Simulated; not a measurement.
Results of a calculation; reference values are marked as such.
Neutral seaborgium inside a hard spherical wall (all orbitals vanish at R), configuration held at [Rn] 5f14 6d4 7s2 and not refilled when levels cross. Level of theory: scalar-relativistic Kohn-Sham, LDA (Slater exchange, VWN5 correlation), spin-polarised, spherical densities, finite nucleus; open shells are filled with parallel spins first (spin-orbit coupling, left out, can overturn this in heavy ions); Fermi nuclear charge, rms radius 5.97 fm (estimated from 0.836 A^(1/3) + 0.57 fm) (a radial shooting solver on a logarithmic mesh with Libxc functionals). Eigenvalues in eV for spin up, with the zero of energy where the potential of the charges vanishes at infinity; a dash marks a level that is unbound or too diffuse for the functional's potential to be trusted. A positive occupied level is held by the wall or, in an anion where self-interaction has pushed it up, behind a barrier. The pressure on the wall is -dE/dV.

R (bohr),E (hartree),kinetic (hartree),e(6p),e(5f),e(7s),e(6d),"e(7p, empty)","e(7d, empty)",pressure (GPa)
free,-40435.4022,51203.382,-40.958,-29.700,-7.599,-4.523,-1.486,-,0
10,-40435.4020,51203.385,-40.934,-29.675,-7.580,-4.501,-1.365,2.885,0.00831
7,-40435.3894,51203.492,-40.437,-29.159,-7.186,-4.065,-0.299,7.075,0.780
3.5,-40434.0347,51209.828,-29.478,-16.973,8.606,7.911,26.771,55.127,397
3,-40432.3459,51217.068,-22.736,-9.260,23.444,17.010,49.359,87.063,1360
2.5,-40427.7168,51236.431,-9.023,5.566,57.775,36.391,97.363,149.34,5740
2,-40412.4252,51296.792,26.122,38.262,148.65,85.667,213.27,288.64,32300

Timing: 7 timed runs behind this needed 0.35 to 0.47 s of wall time each (median 0.38 s), on one thread (processor not recorded).
